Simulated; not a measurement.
`CC(C)O[Si]Cl` + `[F][GaH2]` → `F[Si]Cl` + `CC(C)[O][GaH2]`  (redistribution)

Calculated with an electronic-structure code (gas phase, PBE0-D4/def2-TZVP geometries, no zero-point term in ΔE). CCSD(T)/CBS adds triple-zeta CCSD(T) − MP2 to the extrapolated MP2 energy (def2 sets, frozen cores). This one scheme is used for every species. DFT in def2-TZVPP. HSE06 is defined as in plane-wave codes. For Ga outer-core shells are correlated without core-valence functions, which leaves a few kJ/mol of doubt a bond. Scalar relativity is left out up to krypton. Each species was taken in one conformer, which may not be the lowest.

Q: Is it downhill or uphill in electronic energy at CCSD(T)/CBS, and by how much? (An estimate is asked.)

A: Computed: Uphill: ΔE = +12.4 kJ/mol.

Q: What do these levels give: BLYP-D4, PBE0-D4, CAM-B3LYP-D4, B2PLYP, PBE-QIDH, PBE, revPBE, r2SCAN, HSE06, CAM-B3LYP, HF/def2-QZVPP, CCSD/CBS(def2)? (Estimate.)

A: The calculation gave: BLYP-D4 18.5, PBE0-D4 18.7, CAM-B3LYP-D4 20.0, B2PLYP 18.4, PBE-QIDH 18.4, PBE 16.3, revPBE 17.6, r2SCAN 17.9, HSE06 18.0, CAM-B3LYP 19.0, HF/def2-QZVPP 24.7, CCSD/CBS(def2) 12.9 kJ/mol.

Largest T1 diagnostic among the species: 0.014.

Leaving LDA and LC-ωPBE aside and taking each functional with its dispersion term where it has one, the values, not all of them listed here, spread over 4.5 kJ/mol, from B97M-V to BHLYP-D4. LDA lies −3.5 kJ/mol from PBE without D4. At CCSD(T), def2-SVP lies +9.3 kJ/mol from the extrapolated value and def2-TZVPP +1.8 kJ/mol. In def2-TZVPP, CCSD(T) changes the Hartree–Fock value by −10.5 kJ/mol (the triples alone add −0.5 kJ/mol) and MP2 changes it by −7.4 kJ/mol.

Wall-clock times of runs on species here (3 to 14 atoms): BLYP-D4/def2-TZVPP single point (4 runs), 0.75 to 8 s each; BHLYP-D4/def2-TZVPP single point (4 runs), 0.96 to 12 s each; B97M-V/def2-TZVPP single point (4 runs), 2.1 to 25 s each; CCSD(T)/def2-TZVPP single point (4 runs), 2.9 s to 17 min each. They ran on 2 to 4 threads of various AMD EPYC, Arm Neoverse and Intel Xeon processors (where recorded). Some hosts were shared with other jobs. The program was a development build.
